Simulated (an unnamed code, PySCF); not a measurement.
Gas-phase reaction R1 + R2 → P1, each structure at its B3LYP-D3(BJ)/def2-TZVP stationary point, reached from a drawn start (curvature not checked).
R1, H2O (SMILES O) (charge 0, multiplicity 1):
| atom | x (Å) | y (Å) | z (Å) |
|---|---|---|---|
| O | 0.0000 | 0.0000 | 0.3896 |
| H | 0.0000 | 0.7650 | -0.1949 |
| H | 0.0000 | -0.7650 | -0.1949 |
P1, H8O2Sn2 (SMILES [OH][SnH3].[OH][SnH3]) (charge 0, multiplicity 1):
```xyz
12

Sn    -1.7466    -0.4771     0.9569
H     -2.8395    -1.6377     1.6093
H     -1.8572    -0.4281    -0.7401
H     -1.9174     1.0196     1.7506
O      0.0562    -1.2574     1.3826
H      0.0395    -1.8807     2.1147
Sn     1.5107     0.8532    -1.6508
H      1.2101     2.3695    -2.3709
H      0.7040    -0.4191    -2.4653
H      3.1816     0.5239    -1.4759
O      0.7177     1.0445     0.1590
H      0.9410     0.2896     0.7299
```
R2, H6OSn2 (SMILES [SnH3][O][SnH3]) (charge 0, multiplicity 1, Z-matrix in Å and degrees):
```
O
Sn 1 1.9684
Sn 1 1.9685 2 132.17
H 2 1.7072 1 104.59 3 180.00
H 3 1.7103 1 106.34 2 -120.13
H 3 1.7103 5 112.18 1 115.86
H 2 1.7152 4 112.41 1 117.00
H 2 1.7152 4 112.41 7 126.00
H 3 1.7173 5 111.72 6 126.34
```

P less R. No zero-point or thermal terms; no spin–orbit coupling. One arrangement of each flexible species, with no search for the lowest. No counterpoise correction.

Frozen-core correlation throughout. In cc and def2 sets filled d and f shells under p-block atoms count as core.

Codes used: unnamed code; PySCF for the D3/D4 terms. All values are computed, each at the level named. Elements past Kr take the def2 small-core potentials, without spin–orbit coupling.

```json
[
 {"level": "HF/def2-QZVPPD", "reaction energy (kJ/mol)": "-0.7"},
 {"level": "r2SCAN/def2-TZVPPD", "reaction energy (kJ/mol)": "-23.4"},
 {"level": "PBE0-D4/def2-TZVPPD", "reaction energy (kJ/mol)": "-23.0"},
 {"level": "B2PLYP/def2-TZVPPD", "reaction energy (kJ/mol)": "-16.0"},
 {"level": "B2PLYP-D4/def2-TZVPPD", "reaction energy (kJ/mol)": "-20.3"},
 {"level": "MP2/def2-SVPD", "reaction energy (kJ/mol)": "-25.1"},
 {"level": "MP2/def2-TZVPPD", "reaction energy (kJ/mol)": "-19.8"},
 {"level": "SCS-MP2/def2-QZVPPD", "reaction energy (kJ/mol)": "___"},
 {"level": "CCSD/def2-SVPD", "reaction energy (kJ/mol)": "___"}
]
```

Problem. Complete the blanks.

Solution. 
- SCS-MP2/def2-QZVPPD, reaction energy (kJ/mol): -16.1
- CCSD/def2-SVPD, reaction energy (kJ/mol): -24.4
